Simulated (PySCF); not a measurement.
**A survey of ³³S NMR shifts**

- geometry from GFN2-xTB
- σ from GIAO-PBE0/pcSseg-1
- code: PySCF
- single conformer, no solvent, averaged over atoms made equivalent by symmetry, fast rotation or ring inversion, non-relativistic

Shieldings were converted by a linear fit to measured shifts: ³³S (scatter 33.3 ppm rms vs sulfate, solution or neat liquid). Occasional misses reach two or three times the rms, and more in compound classes unlike the fitted ones.

(1) Give the ³³S shifts of `C#C[C@@H](C)[C@@H]1SC[Si@@H]1F`.

(2) Match the shifts -317, -440, -596 ppm to `Cc1ccc(S)cc1`, `FC(F)(F)[SiH2]S`, `C=C1CC(F)=C(S[SiH3])C1`.

## Answers

(1) 
| compound | environment | δ (ppm) |
| --- | --- | --- |
| C#C[C@@H](C)[C@@H]1SC[Si@@H]1F | sulfide sulfur | -324 |

(2) -317: Cc1ccc(S)cc1 (thiol sulfur); -440: C=C1CC(F)=C(S[SiH3])C1 (sulfur bonded to C, Si); -596: FC(F)(F)[SiH2]S (sulfur bonded to Si, H).

Timing: 4 timed runs behind this (PBE0/pcSseg-1 NMR shielding; inputs of 9 to 18 atoms) took 21 to 83 s of wall time each, on one thread of Arm Neoverse N1 (where recorded). Some hosts were shared, so the times are rough.
